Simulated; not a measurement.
The gradient vanishes at this geometry of [W(O)2(OH)2]+ (point group C2v).

```xyz
7

W      0.0000     0.2186     0.0000
O      0.0002     1.9767     0.0000
O     -0.0002    -1.5661     0.0000
O     -1.8876     0.2214     0.0000
H     -2.5104    -0.5355     0.0000
O      1.8876     0.2210     0.0000
H      2.5103    -0.5359     0.0000
```
Charge +1, spin multiplicity 2.

Task: Minimum or saddle, according to PBE/def2-TZVP with def2 ECPs, unrestricted as run?

Result: Saddle of order 2, 361i, 164i cm⁻¹. Modes (cm⁻¹): 361i, 164i, 204, 254, 360, 508, 616, 644, 672, 704, 732, 748, 881, 3626, 3637. The lowest imaginary mode moves mainly O3, O2, H7, H5, O6. Stepping along it and relaxing lowers the energy by 406.6 kJ/mol: the bonds are kept (that point against this one: O–W 1.76/1.77/1.83 against 1.76/1.78/1.89 Å; sorted bond angles differing by up to 67°, perhaps another electronic state), and the point group is then C2v (minimum). At the final point <S²> = 0.77. Spin–orbit coupling is left out, which matters for heavy atoms. The multiplicity was held at 2; other spin states were not compared, and one may lie lower.
